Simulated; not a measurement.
Task: Cm77+, configuration [Ar] 3d1 (the NIST ground configuration). All-electron calculation, Dirac Kohn-Sham, exchange-only PBE, spin-unpolarised, spherical densities, finite nucleus; open shells fill j = l - 1/2 first; Fermi nuclear charge, rms radius 5.8153 fm. Program: a radial shooting solver on a logarithmic mesh with Libxc functionals.

Spin-orbit splittings of the eigenvalues, e(l+1/2) - e(l-1/2), with zeta = 2 splitting/(2l+1) and mean radii in bohr:

| shell | occ. | splitting (eV) | zeta (eV) | <r> j=l-1/2 | <r> j=l+1/2 |
|---|---|---|---|---|---|
| 2p | 6 | ? | ? | 0.04225 | 0.05279 |
| 3p | 6 | 1272 | 848.3 | 0.1219 | 0.1382 |
| 3d | 1 | 268.0 | 107.2 | 0.1175 | 0.1223 |

Estimate the 2p splitting.

Result: 4805 eV (zeta = 3203 eV).

Timing: the run behind this took 0.05 s on one thread (processor not recorded).
